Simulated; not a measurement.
TiCp2Me(OMe) (C12H16OTi). Total charge 0; singlet. Geometry r2SCAN-D4/def2-SVP; atoms count from 1.

```xyz
30

Ti    0.020   -0.122   -0.020
C     1.495    0.482    1.779
C     0.354    1.308    1.894
C     0.311    2.157    0.753
C     1.422    1.851   -0.063
C     2.147    0.801    0.554
H     1.815   -0.272    2.497
H    -0.365    1.301    2.711
H    -0.470    2.883    0.530
H     1.651    2.294   -1.033
H     3.060    0.349    0.170
C    -0.581   -2.198   -1.086
C    -0.788   -2.388    0.302
C     0.472   -2.317    0.950
C     1.457   -2.077   -0.042
C     0.805   -1.996   -1.300
H    -1.358   -2.129   -1.846
H    -1.745   -2.568    0.789
H     0.645   -2.423    2.021
H     2.528   -1.978    0.131
H     1.279   -1.774   -2.256
C    -1.970    0.091    0.815
H    -2.666   -0.432    0.140
H    -2.235    1.161    0.822
H    -2.106   -0.305    1.836
O    -0.564    0.548   -1.611
C    -1.043    1.691   -2.223
H    -2.097    1.877   -1.933
H    -1.012    1.588   -3.325
H    -0.462    2.598   -1.954
```

Single mean-field runs in def2-TZVP are fitted with def2-universal-jkfit. The restricted singlet is unstable towards broken spin symmetry in Hartree–Fock (as tested in another run); at PBE0-D4/def2-TZVP this wasn't settled.

(1) Estimate the Mulliken populations of the heavy atoms from the PBE0/def2-TZVP orbitals of the program.

(2) And the Mayer bond orders between bonded heavy atoms (over 0.3)?

Results:

(1) 
| atom | charge (e) | d electrons |
| --- | --- | --- |
| Ti1 | 0.59 | 2.52 |
| C2 | -0.19 | – |
| C3 | -0.08 | – |
| C4 | -0.16 | – |
| C5 | -0.15 | – |
| C6 | -0.14 | – |
| C12 | -0.11 | – |
| C13 | -0.15 | – |
| C14 | -0.15 | – |
| C15 | -0.17 | – |
| C16 | -0.08 | – |
| C22 | -0.62 | – |
| O26 | -0.43 | – |
| C27 | -0.23 | – |
Mulliken values and Mayer orders depend strongly on the basis.

(2) Ti1–C2 0.31 (2.40 Å); Ti1–C6 0.33 (2.39 Å); Ti1–C15 0.34 (2.43 Å); Ti1–C22 0.90 (2.17 Å); Ti1–O26 1.11 (1.82 Å); C2–C3 1.31 (1.41 Å); C2–C6 1.24 (1.42 Å); C3–C4 1.26 (1.42 Å); C4–C5 1.31 (1.41 Å); C5–C6 1.29 (1.42 Å); C12–C13 1.31 (1.42 Å); C12–C16 1.31 (1.42 Å); C13–C14 1.29 (1.42 Å); C14–C15 1.27 (1.42 Å); C15–C16 1.26 (1.42 Å); O26–C27 1.00 (1.38 Å).
